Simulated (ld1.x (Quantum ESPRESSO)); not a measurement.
# Pseudopotential generation for Ru (Z = 44): PAW, PBE, fully relativistic.

Ru (Z = 44), PAW, made with ld1.x (Quantum ESPRESSO) 7.5 (PBE, fully relativistic). Core [Kr], reference 4d8 5s0 5p0. Waves: 5s (bound, empty): rcut 2.70, rcutus 3.20 bohr; 5s channel at 0.1 Ry: rcut 2.70, rcutus 3.20 bohr; 5p (bound, empty): rcut 2.90, rcutus 4.05 bohr; 5p channel at 3.15 Ry: rcut 2.90, rcutus 4.05 bohr; 4d (bound): rcut 1.30, rcutus 1.55 bohr; 4d channel at 2.45 Ry: rcut 1.30, rcutus 1.55 bohr. Local part: all-electron potential smoothed inside 1.90 bohr (lloc = -2). Core correction: Bessel-smoothed model core inside 0.85 bohr. Augmentation charge: PSQ, inside the norm-conserving radii.

Open shells are filled in proportion to 2j + 1 (rel_dist='average').

All-electron outer shells of the reference configuration (PBE, scalar-relativistic, ld1.x):

```tsv
shell	level (eV)	outermost node (bohr)	outermost maximum (bohr)
4s	-73.59	0.48	0.92
4p	-43.75	0.49	0.98
5s	-3.40	1.24	2.83
4d	-3.15	0.48	1.23
5p	-0.52	1.43	4.44
```

Problem. Tests: 4d7 5s1 5p0; 4d7 5s0 5p0; 4d6 5s0 5p0; 4d6 5s1 5p1; 4d6 5s2 5p0; 4d4 5s0 5p0; 4d7 5s0 5p1. Which has the largest error in its energy relative to the reference configuration, and how large is it?

Solution. 4d4 5s0 5p0, with -1653 meV (all-electron minus pseudo) on +100.94 eV.

The ghost test of this file was not conclusive.

Run time: the run behind this took 3.5 s on one thread (processor not recorded).
